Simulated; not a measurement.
The numbers below are computed, except where a source is named.
All-electron atom: Si+ in [He] 2s2 2p5.5 3s2 3p1 4f0.5 (fractional occupations, a model configuration). Level of theory: Dirac Kohn-Sham, PBE, spin-unpolarised, spherical densities, finite nucleus; open shells fill j = l - 1/2 first; Fermi nuclear charge, rms radius 3.1224 fm (a radial shooting solver on a logarithmic mesh with Libxc functionals).

Unscreened Slater integrals over Kohn-Sham orbitals (hartree). Large and small components are both included. Empty in this configuration: 3p3/2.

F0(4f5/2,4f5/2): 0.086618
F2(4f5/2,4f5/2): 0.049039
F4(4f5/2,4f5/2): 0.033011
F0(4f5/2,3p1/2): 0.10744
G2(4f5/2,3p1/2): 0.0018029
F0(4f5/2,3s1/2): 0.10750
G3(4f5/2,3s1/2): 0.00073618
F0(4f5/2,2p3/2): 0.10756
F2(4f5/2,2p3/2): 0.00068718
G2(4f5/2,2p3/2): 3.2677e-06
G4(4f5/2,2p3/2): 2.0787e-06
F0(4f5/2,3p3/2): 0.10744
F2(4f5/2,3p3/2): 0.010547
G2(4f5/2,3p3/2): 0.0018192
G4(4f5/2,3p3/2): 0.0011730
F0(3p1/2,3p1/2): 0.40894
F0(3p1/2,3s1/2): 0.43565
G1(3p1/2,3s1/2): 0.28896
F0(3p1/2,2p3/2): 0.55515
G2(3p1/2,2p3/2): 0.036029
F0(3p1/2,3p3/2): 0.40844
G2(3p1/2,3p3/2): 0.20831
F0(3s1/2,3s1/2): 0.46866
F0(3s1/2,2p3/2): 0.62127
G1(3s1/2,2p3/2): 0.045247
F0(3s1/2,3p3/2): 0.43503
G1(3s1/2,3p3/2): 0.28831
F0(2p3/2,2p3/2): 1.7488
F2(2p3/2,2p3/2): 0.80534
F0(2p3/2,3p3/2): 0.55391
F2(2p3/2,3p3/2): 0.090296
G0(2p3/2,3p3/2): 0.036759
G2(2p3/2,3p3/2): 0.036040
F0(3p3/2,3p3/2): 0.40794
F2(3p3/2,3p3/2): 0.20809

Run time: the run behind this took 0.07 s (wall time) on one thread (processor not recorded).
